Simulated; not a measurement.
The numbers below are computed, except where a source is named.
As III, 31 electrons, occupied as [Ar] 3d10 4s2 4p1 (the NIST ground configuration). Code: a radial shooting solver on a logarithmic mesh with Libxc functionals. Model: scalar-relativistic Kohn-Sham, exchange-only PBE, spin-polarised, spherical densities, finite nucleus; open shells are filled with parallel spins first; Fermi nuclear charge, rms radius 4.0968 fm.

X-ray form factor f0, the Fourier transform of the density (f0(0) = 31):

| sin(theta)/lambda (1/angstrom) | f0 (electrons) |
|---|---|
| 0.05 | 30.595 |
| 0.1 | 29.491 |
| 0.15 | 27.941 |
| 0.2 | 26.208 |
| 0.25 | 24.464 |
| 0.3 | 22.789 |
| 0.4 | 19.700 |
| 0.5 | 16.931 |
| 0.6 | 14.494 |
| 0.8 | 10.749 |
| 1 | 8.420 |
| 1.25 | 6.822 |
| 1.5 | 5.915 |
| 2 | 4.607 |

Time and hardware: the calculation behind this took 0.18 s (wall time) on one thread (processor not recorded).
